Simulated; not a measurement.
Bk IV, configuration [Rn] 5f8 (the NIST ground configuration).

All-electron calculation, Dirac Kohn-Sham, LDA (Slater exchange, Perdew-Wang correlation), spin-unpolarised, spherical densities, finite nucleus; open shells are shared between the two j in proportion to 2j + 1; Fermi nuclear charge, rms radius 5.82 fm (estimated from 0.836 A^(1/3) + 0.57 fm). Program: a radial shooting solver on a logarithmic mesh with Libxc functionals.

Energy parts (hartree):
total: -32181.7501
kinetic: 40562.4210
electron-nucleus: -84052.6253
Hartree: 11820.3914
exchange-correlation: -511.9372

Orbitals (lengths in bohr, moments of r in powers of bohr; r(max) is where P^2 peaks; r(90%) holds 90 % of the orbital's charge):
| orbital | occ. | eigenvalue (hartree) | r(90%) | r(max) | small-component weight |
|---|---|---|---|---|---|
| 1s1/2 | 2 | -4837.438 | 0.0235 | 0.007368 | 1.44e-01 |
| 2s1/2 | 2 | -923.0465 | 0.0827 | 0.04475 | 3.43e-02 |
| 2p1/2 | 2 | -893.2083 | 0.0712 | 0.03138 | 3.46e-02 |
| 2p3/2 | 4 | -709.7979 | 0.0858 | 0.04099 | 2.86e-02 |
| 3s1/2 | 2 | -237.6948 | 0.201 | 0.1267 | 1.19e-02 |
| 3p1/2 | 2 | -223.7633 | 0.193 | 0.1167 | 1.19e-02 |
| 3p3/2 | 4 | -180.9240 | 0.220 | 0.1357 | 1.01e-02 |
| 3d3/2 | 4 | -158.7134 | 0.196 | 0.1038 | 9.98e-03 |
| 3d5/2 | 6 | -150.2877 | 0.203 | 0.1088 | 9.55e-03 |
| 4s1/2 | 2 | -63.13362 | 0.421 | 0.2811 | 4.40e-03 |
| 4p1/2 | 2 | -56.69519 | 0.422 | 0.2762 | 4.31e-03 |
| 4p3/2 | 4 | -45.22002 | 0.475 | 0.3125 | 3.62e-03 |
| 4d3/2 | 4 | -34.94774 | 0.479 | 0.2993 | 3.41e-03 |
| 4d5/2 | 6 | -32.87719 | 0.494 | 0.3095 | 3.25e-03 |
| 4f5/2 | 6 | -19.33327 | 0.492 | 0.2596 | 2.91e-03 |
| 4f7/2 | 8 | -18.76974 | 0.499 | 0.2640 | 2.84e-03 |
| 5s1/2 | 2 | -15.15613 | 0.849 | 0.5752 | 1.50e-03 |
| 5p1/2 | 2 | -12.53816 | 0.883 | 0.5881 | 1.40e-03 |
| 5p3/2 | 4 | -9.62954 | 0.998 | 0.6614 | 1.15e-03 |
| 5d3/2 | 4 | -5.77574 | 1.12 | 0.7047 | 9.38e-04 |
| 5d5/2 | 6 | -5.34183 | 1.16 | 0.7281 | 8.82e-04 |
| 6s1/2 | 2 | -3.01943 | 1.87 | 1.208 | 3.70e-04 |
| 6p1/2 | 2 | -2.23398 | 2.09 | 1.307 | 3.00e-04 |
| 6p3/2 | 4 | -1.75269 | 2.43 | 1.509 | 2.22e-04 |
| 5f5/2 | 3.42857 | -1.20140 | 1.82 | 0.8833 | 4.58e-04 |
| 5f7/2 | 4.57143 | -1.14319 | 1.88 | 0.9011 | 4.37e-04 |

The highest occupied level is 5f7/2 at -31.108 eV. For comparison, the ionisation energy in NIST's Atomic Spectra Database is 36.0 eV (semi-empirical). In exact Kohn-Sham theory the highest level is minus the ionisation energy, but local and semilocal functionals leave it too shallow, through self-interaction and a potential that decays too fast; potentials with the right tail come closer.

Beside tabulated values, note that spin-unpolarised runs miss the spin-polarisation part of the exchange energy of open shells.

Cost: the calculation behind this took 0.21 s of wall time on one thread (processor not recorded).
